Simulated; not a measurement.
Reactions of `[GaH2][AsH2]`.

Calculated with an electronic-structure code (gas phase, PBE0-D4/def2-TZVP geometries, no zero-point term in ΔE). CCSD(T)/CBS is the MP2 limit (def2-TZVPP, def2-QZVPP) plus CCSD(T) − MP2 in def2-TZVPP, frozen cores. This one scheme is used for every species. DFT in def2-TZVPP. Open shells (•) are unrestricted, without spin–orbit coupling. For As, Ga outer-core shells are correlated without core-valence functions, which leaves a few kJ/mol of doubt a bond. Scalar relativity is left out up to krypton.

| reaction | CCSD(T)/CBS(def2) (eV) |
| --- | --- |
| `[GaH2][AsH2]` → `[AsH2]`• + `[GaH2]`• | 3.04 |
| `[GaH2][AsH2]` + `BN` → `B[NH][GaH2]` + `[AsH3]` | ? |
| `[GaH2][AsH2]` + `CN[SiH3]` → `CN([SiH3])[AsH2]` + `[GaH3]` | 1.02 |
| `[GaH2][AsH2]` + H₂O → `O[AsH2]` + `[GaH3]` | 1.13 |
| `[GaH2][AsH2]` + CH₃OH → `CO[AsH2]` + `[GaH3]` | 0.97 |

Fill in the missing values. (Estimate.)

The program gave: `[GaH2][AsH2]` + `BN` → `B[NH][GaH2]` + `[AsH3]`: +0.20 eV.

Largest T1 diagnostic: 0.015, for `[GaH2]`•.

Wall-clock times of runs on species here: PBE0-D4/def2-TZVP vibrational analysis (11 runs), 0.8 s to 2.8 min each. They ran on 2 threads of various AMD EPYC and Arm Neoverse processors (where recorded). Some shared hosts; development build.
